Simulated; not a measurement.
The radium ion Ra+, 87 electrons, occupied as [Hg] 6p5.5 7s1 7p0.5 (fractional occupations, a model configuration).

Method: Dirac Kohn-Sham, PBEsol, spin-unpolarised, spherical densities, point nucleus; open shells fill j = l - 1/2 first; computed with a radial shooting solver on a logarithmic mesh with Libxc functionals.

Energy parts (Ry):
| part | energy |
|---|---|
| total | -50086.8375 |
| kinetic | 60079.2249 |
| electron-nucleus | -128144.5430 |
| Hartree | 18848.5388 |
| exchange-correlation | -870.0581 |

Orbitals (lengths in bohr, moments of r in powers of bohr; r(max) is where P^2 peaks):
| orbital | occ. | eigenvalue (Ry) | <r> | r(max) | <1/r> |
|---|---|---|---|---|---|
| 1s1/2 | 2 | -7643.673 | 0.01455 | 0.008771 | 113.8 |
| 2s1/2 | 2 | -1403.751 | 0.06043 | 0.05187 | 28.48 |
| 2p1/2 | 2 | -1351.436 | 0.04921 | 0.03743 | 28.39 |
| 2p3/2 | 4 | -1125.423 | 0.05891 | 0.04586 | 21.64 |
| 3s1/2 | 2 | -348.5651 | 0.1572 | 0.1462 | 10.40 |
| 3p1/2 | 2 | -324.8752 | 0.1480 | 0.1357 | 10.30 |
| 3p3/2 | 4 | -273.4294 | 0.1656 | 0.1525 | 8.521 |
| 3d3/2 | 4 | -235.3884 | 0.1432 | 0.1177 | 8.425 |
| 3d5/2 | 6 | -224.7227 | 0.1484 | 0.1223 | 8.051 |
| 4s1/2 | 2 | -85.92485 | 0.3437 | 0.3264 | 4.444 |
| 4p1/2 | 2 | -75.41854 | 0.3430 | 0.3229 | 4.332 |
| 4p3/2 | 4 | -62.31424 | 0.3787 | 0.3563 | 3.718 |
| 4d3/2 | 4 | -45.42810 | 0.3780 | 0.3450 | 3.533 |
| 4d5/2 | 6 | -42.99506 | 0.3889 | 0.3548 | 3.402 |
| 4f5/2 | 6 | -20.88409 | 0.3851 | 0.3058 | 3.112 |
| 4f7/2 | 8 | -20.27913 | 0.3907 | 0.3101 | 3.062 |
| 5s1/2 | 2 | -18.34472 | 0.7320 | 0.6895 | 1.930 |
| 5p1/2 | 2 | -14.43885 | 0.7679 | 0.7139 | 1.815 |
| 5p3/2 | 4 | -11.55664 | 0.8494 | 0.7868 | 1.590 |
| 5d3/2 | 4 | -5.90373 | 0.9787 | 0.8679 | 1.353 |
| 5d5/2 | 6 | -5.49473 | 1.010 | 0.8933 | 1.304 |
| 6s1/2 | 2 | -3.13989 | 1.666 | 1.516 | 0.7907 |
| 6p1/2 | 2 | -2.09380 | 1.888 | 1.679 | 0.6899 |
| 6p3/2 | 3.5 | -1.66088 | 2.128 | 1.880 | 0.6026 |
| 7s1/2 | 1 | -0.63565 | 4.158 | 3.750 | 0.3024 |
| 6d3/2 | 0 | -0.55496 | 3.306 | 2.662 | 0.3841 |
| 6d5/2 | 0 | -0.52621 | 3.438 | 2.772 | 0.3683 |
| 7p1/2 | 0.5 | -0.43152 | 5.016 | 4.520 | 0.2487 |
| 7p3/2 | 0 | -0.37654 | 5.516 | 4.990 | 0.2257 |

The highest occupied level is 7p1/2 at -5.871 eV. The configuration is held as typed, so some empty levels lie below it. The density falls to 0.001 e/bohr^3 at r = 5.14 bohr. Summed over all electrons, <r^2> = 88.38 bohr^2, which gives a Langevin (diamagnetic) susceptibility term of -70 x 10^-6 cm^3/mol.

Cost: the run behind this needed 0.29 s of wall time on one thread (processor not recorded).
